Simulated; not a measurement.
B$_{2}$H$_{7}$NSSi (`BB(N)S[SiH3]`). Total charge 0; spin multiplicity 1.

```xyz
12

B     0.863    0.476   -1.429
B    -0.495   -0.270   -0.966
N    -1.484   -1.223   -0.939
S    -0.510    1.333    0.099
Si    0.493    0.485    1.797
H     0.845    1.256   -2.338
H     1.909    0.254   -0.884
H    -1.454   -2.039   -1.527
H    -2.302   -1.161   -0.355
H    -0.448    0.449    2.945
H     1.659    1.335    2.133
H     0.924   -0.894    1.464
```

Task: List the harmonic frequencies (cm⁻¹, unscaled) at PBE0-D4/def2-TZVP. (Best estimate.)

Result: Computed: 50, 109, 148, 217, 285, 301, 499, 527, 564, 570, 608, 641, 691, 741, 759, 891, 918, 933, 948, 992, 1135, 1494, 1637, 2227, 2242, 2253, 2556, 2629, 3607, 3703.

Task: Is this a minimum?

Result: Yes, all 30 modes are real.

Task: Give the ideal-gas thermochemistry at 298.15 K and 1 bar (rigid rotor, harmonic oscillator; point group C1, symmetry number 1).

Result: Zero-point energy 208.6 kJ/mol; H(298) − E = 232.3 kJ/mol; entropy 365.8 J/(mol·K), of which translation 166.6, rotation 114.2, vibration 85.0; G(298) − E = 123.2 kJ/mol. Modes under 100 cm⁻¹ are hindered rotations or soft bends, so the harmonic entropy is rough.

Task: And at 400, 500, 600, 800 and 1000 K?

Result: 
```tsv
T (K)	H − E (kJ/mol)	S (J/mol/K)	G − E (kJ/mol)
400	246.7	407.2	83.8
500	263.0	443.6	41.2
600	281.0	476.4	-4.8
800	320.9	533.6	-106.0
1000	364.5	582.2	-217.7
```

Wall-clock times of runs on this molecule (12 atoms): PBE0-D4/def2-TZVP relaxation, 22 s; PBE0-D4/def2-TZVP vibrational analysis, 2.6 min. They ran on 4 threads of Intel Xeon Platinum 8488C. The hosts were shared with other jobs. The program was a development build.
